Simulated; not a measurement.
Input (RPA@PBE/cc-pVTZ):

Input:
```yaml
crystal:
  periodic: [false, false, false]
  atoms:
    - {symbol: N, position_ang: [-1.08372836, 0.34847019, 0.21841752]}
    - {symbol: C, position_ang: [0.04922519, -0.30284415, 0.14440779]}
    - {symbol: O, position_ang: [1.12873348, -0.05183555, -0.39476997]}
    - {symbol: H, position_ang: [-1.73912049, -0.20754205, 0.76279038]}
basis:
  gaussian:
    orbitals: cc-pVTZ
hamiltonian:
  xc: pbe
total_charge: -1
magnetization: {spin_polarized: true, initial_magnetization: 1}
correlation: {method: rpa, electrons: outside_noble_gas}
```

Output:

```
WARN dft: RAYON_NUM_THREADS=1 ignored (pool sized by the plan → 1); use --threads N
Functional definition: PBE
integrals: 0.06 GiB planned
627 factors; integrals over basis functions are off by at most 1.0e-3 eV
mean field: 0.26 GiB planned
mean field evaluation 1: about -4583.4286 eV, gradient 2.5e1 eV
mean field evaluation 2: about -4583.4269 eV, gradient 2.5e1 eV
mean field evaluation 4: about -4585.4942 eV, gradient 1.1e1 eV
mean field evaluation 8: about -4586.0055 eV, gradient 9.7e-2 eV
mean field evaluation 16: about -4586.0053 eV, gradient 2.3e-5 eV
mean field -4586.00528154 eV, -168.5325855906 hartree, gradient 4.8e-6 eV, S^2 0.751974; 0 other end points of the search recorded, 0 dependent functions left out
3 core orbitals not correlated
reference -4564.37693482 eV, -167.7377585090 hartree; 9, 8 occupied and 92, 93 virtual orbitals, 627 factors
Total energy: -4588.97433670 eV, -168.6416963551 hartree
```
